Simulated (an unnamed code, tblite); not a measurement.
Removing an electron: BH2(NMe2) (C₂H₈BN). The state is a singlet with charge 0. Geometry: PBE-D4/def2-SVP. The unnamed code, gas phase; energy differences of separate SCF runs; the oxidised species was run as a doublet alone.

Cartesian coordinates in Å:
```
B 0.9550 0.9772 -0.8220
H 0.4532 1.8240 -1.5387
H 2.1609 0.8513 -0.7110
N 0.1163 0.1188 -0.1003
C 0.6124 -0.9255 0.7837
C -1.3364 0.1846 -0.1606
H 0.2529 -0.7726 1.8264
H 1.7172 -0.9254 0.7867
H 0.2566 -1.9291 0.4580
H -1.6504 0.9919 -0.8464
H -1.7667 -0.7771 -0.5210
H -1.7711 0.3819 0.8453
```

The xTB rows come from tblite.

```
              level  −HOMO (eV)  vertical IE (eV)  −LUMO (eV)  HOMO–LUMO gap (eV)
           GFN1-xTB       11.17             14.65        5.66                5.51
           GFN2-xTB       10.31             13.69        4.89                5.42
   PBE-D4/def2-TZVP        6.20              9.47        0.82                5.38
r2SCAN-D4/def2-TZVP        6.39              9.39        0.46                5.93
  PBE0-D4/def2-TZVP        7.41              9.49       -0.10                7.52
```

 Raw xTB energy differences between charge states are shifted by several eV; the methods need an empirical correction for them.

Run times on Intel Xeon at 2.5 GHz: r2SCAN-D4/def2-TZVP single point in the unnamed code (2 runs), 5.5 to 8.6 s each on 4 threads. The hosts were shared, and the unnamed code was a development build.
